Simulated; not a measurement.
Reactions of C4H7FS, SMILES `CC(=S)C(C)F`.

Calculated with an electronic-structure code (gas phase, PBE0-D4/def2-TZVP geometries, no zero-point term in ΔE). CCSD(T)/CBS adds triple-zeta CCSD(T) − MP2 to the extrapolated MP2 energy (def2 sets, frozen cores). This one scheme is used for every species. def2 core potentials past Kr. For I outer-core shells are correlated without core-valence functions, which leaves a few kJ/mol of doubt a bond. One conformer a species, not always the lowest. Close contacts that the SMILES don't draw, and that count in the energies: O···B 1.66 Å in `BC(O)O`; O···B 1.65 Å in `BC(O)OC`.

```csv
reaction,CCSD/CBS(def2) (kJ/mol),CCSD(T)/CBS(def2) (kJ/mol)
`CC(=S)C(C)F` + `BC(O)O` → `BC(O)OC` + `CC(=S)CF`,59,60
`CC(=S)C(C)F` + `O[SiH2][SiH2]Cl` → `CO[SiH2][SiH2]Cl` + `CC(=S)CF`,74,76
`CC(=S)C(C)F` + `C=N` → `C=NC(C)=S` + `CCF`,-4,-5
`CC(=S)C(C)F` + HI → `CC(F)I` + `CC=S`,31,30
```

Largest T1 diagnostic: 0.017, for `C=NC(C)=S`.

Wall-clock times of runs on species here: PBE0-D4/def2-TZVP vibrational analysis (11 runs), 3.6 s to 3.2 min each. They ran on 2 to 4 threads of Arm Neoverse V1 (where recorded). Some shared hosts; development build.
